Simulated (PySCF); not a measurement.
Here is a job for PySCF.
```python
from pyscf import gto, scf

mol = gto.M(
    atom='''
C     0.600860    1.813513    0.015565
C     0.616104    0.514451    0.003281
C    -0.565259   -0.355802   -0.001915
C    -0.487699   -1.678902   -0.014584
H    -0.112541    2.604878    0.024841
H     1.560762   -0.020559   -0.004168
H    -1.522082    0.147586    0.005267
H     0.459133   -2.193767   -0.021848
H    -1.369306   -2.297694   -0.018172
''',
    basis='6-311g**',
    charge=0,
    spin=1,
    verbose=4,
)

mf = scf.UHF(mol)
mf.kernel()
```

What does this run give for the total energy, Mulliken (on the basis functions themselves) charges in atom order?


| Quantity | Value |
|---|---|
| total energy | -154.3187 Eh |
| Mulliken (on the basis functions themselves) charges in atom order | C1 -0.11, C2 -0.13, C3 -0.13, C4 -0.17, H5 0.13, H6 0.11, H7 0.10, H8 0.10, H9 0.11 |

These values belong to the state on which the SCF converged, which isn't shown to be the lowest. This UHF solution is heavily spin-contaminated: its ⟨S²⟩ is 1.22, well above that of a pure doublet.
